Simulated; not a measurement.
Species: Li I. Configuration: [He] 2s1 (the NIST ground configuration). Method: Dirac Kohn-Sham, BLYP, spin-unpolarised, spherical densities, point nucleus; speed of light set to 685.18 atomic units (5 times the physical value, a model run); computed with a radial shooting solver on a logarithmic mesh with Libxc functionals.

Unscreened Slater integrals over Kohn-Sham orbitals (cm^-1). Large and small components are both included.

| integral | value |
|---|---|
| F0(2s1/2,2s1/2) | 51342 |
| F0(2s1/2,1s1/2) | 72575 |
| G0(2s1/2,1s1/2) | 4157.6 |
| F0(1s1/2,1s1/2) | 358320 |

Time and hardware: the calculation behind this needed 0.02 s (wall time) on one thread (processor not recorded).
